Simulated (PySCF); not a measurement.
Isomers of C3H10OSi3.

All values: PBE0/pcSseg-1 (PySCF) at GFN2-xTB geometries, gas phase, one conformer each.

Question: Rank by LUMO energy, lowest first.
A. `[CH2:1]=[C:2]1[CH2:3][SiH2:4][O:5][SiH2:6][SiH2:7]1` with C1–C2–C3–Si4 -102°, C2–C3–Si4–O5 -48°, C3–Si4–O5–Si6 13°, Si4–O5–Si6–Si7 0°
B. `[O:1]=[CH:2][C@@H:3]1[CH2:4][SiH2:5][SiH2:6][SiH2:7]1` with O1–C2–C3–C4 31°, C2–C3–C4–Si5 -48°, C3–C4–Si5–Si6 -41°, C4–Si5–Si6–Si7 8°, Si5–Si6–Si7–C3 17°
C. `[CH2:1]=[C:2]([CH:3]=[O:4])[SiH:5]([SiH3:6])[SiH3:7]` with C1–C2–C3–O4 180°, C1–C2–Si5–Si6 115°

Answer: C (-2.18 eV), B (-1.20 eV), A (-0.84 eV).

Question: Rank by HOMO–LUMO gap, highest first.
A. `[CH2:1]=[C:2]1[CH2:3][SiH2:4][O:5][SiH2:6][SiH2:7]1` with C1–C2–C3–Si4 -102°, C2–C3–Si4–O5 -48°, C3–Si4–O5–Si6 13°, Si4–O5–Si6–Si7 0°
B. `[CH2:1]=[C:2]([CH:3]=[O:4])[SiH:5]([SiH3:6])[SiH3:7]` with C1–C2–C3–O4 180°, C1–C2–Si5–Si6 115°
C. `[O:1]=[CH:2][C@@H:3]1[CH2:4][SiH2:5][Si@H:6]1[SiH3:7]` with O1–C2–C3–C4 -164°, C2–C3–C4–Si5 -133°, C3–C4–Si5–Si6 14°, C4–Si5–Si6–Si7 -117°, C2–C3–Si6–Si5 138°

Answer: A (6.27 eV), C (5.92 eV), B (5.57 eV).

Question: Rank by HOMO energy, lowest first.
A. `[O:1]=[CH:2][C@@H:3]1[CH2:4][SiH2:5][Si@H:6]1[SiH3:7]` with O1–C2–C3–C4 -164°, C2–C3–C4–Si5 -133°, C3–C4–Si5–Si6 14°, C4–Si5–Si6–Si7 -117°, C2–C3–Si6–Si5 138°
B. `[O:1]=[CH:2][C@@H:3]1[CH2:4][SiH2:5][SiH2:6][SiH2:7]1` with O1–C2–C3–C4 31°, C2–C3–C4–Si5 -48°, C3–C4–Si5–Si6 -41°, C4–Si5–Si6–Si7 8°, Si5–Si6–Si7–C3 17°
C. `[CH2:1]=[C:2]([CH:3]=[O:4])[SiH:5]([SiH3:6])[SiH3:7]` with C1–C2–C3–O4 180°, C1–C2–Si5–Si6 115°

Answer: C (-7.75 eV), B (-7.45 eV), A (-7.08 eV).

All values together:

```csv
SMILES,μ (D),HOMO (eV),LUMO (eV),lowest IAO charge (e),highest IAO charge (e),lowest Hirshfeld charge (e),highest Hirshfeld charge (e)
C=C(C=O)[SiH]([SiH3])[SiH3],3.01,-7.75,-2.18,-0.399 (O),+0.310 (Si),-0.196 (O),+0.210 (Si)
O=C[C@@H]1C[SiH2][SiH2][SiH2]1,2.52,-7.45,-1.20,-0.524 (C),+0.500 (Si),-0.185 (O),+0.248 (Si)
C=C1C[SiH2]O[SiH2][SiH2]1,0.94,-7.11,-0.84,-0.885 (O),+1.023 (Si),-0.308 (O),+0.406 (Si)
O=C[C@@H]1C[SiH2][Si@H]1[SiH3],3.08,-7.08,-1.15,-0.529 (C),+0.476 (Si),-0.251 (O),+0.259 (Si)
```

Conformers: `[CH2:1]=[C:2]([CH:3]=[O:4])[SiH:5]([SiH3:6])[SiH3:7]` with C1–C2–C3–O4 180°, C1–C2–Si5–Si6 115°; `[O:1]=[CH:2][C@@H:3]1[CH2:4][SiH2:5][SiH2:6][SiH2:7]1` with O1–C2–C3–C4 31°, C2–C3–C4–Si5 -48°, C3–C4–Si5–Si6 -41°, C4–Si5–Si6–Si7 8°, Si5–Si6–Si7–C3 17°; `[CH2:1]=[C:2]1[CH2:3][SiH2:4][O:5][SiH2:6][SiH2:7]1` with C1–C2–C3–Si4 -102°, C2–C3–Si4–O5 -48°, C3–Si4–O5–Si6 13°, Si4–O5–Si6–Si7 0°; `[O:1]=[CH:2][C@@H:3]1[CH2:4][SiH2:5][Si@H:6]1[SiH3:7]` with O1–C2–C3–C4 -164°, C2–C3–C4–Si5 -133°, C3–C4–Si5–Si6 14°, C4–Si5–Si6–Si7 -117°, C2–C3–Si6–Si5 138°.

Run times: 4 timed runs behind this (PBE0/pcSseg-1 NMR shielding; inputs of 17 atoms) took 36 s to 1.8 min of wall time each, on one thread of various Arm Neoverse and Intel Xeon processors. The hosts were shared with other jobs.
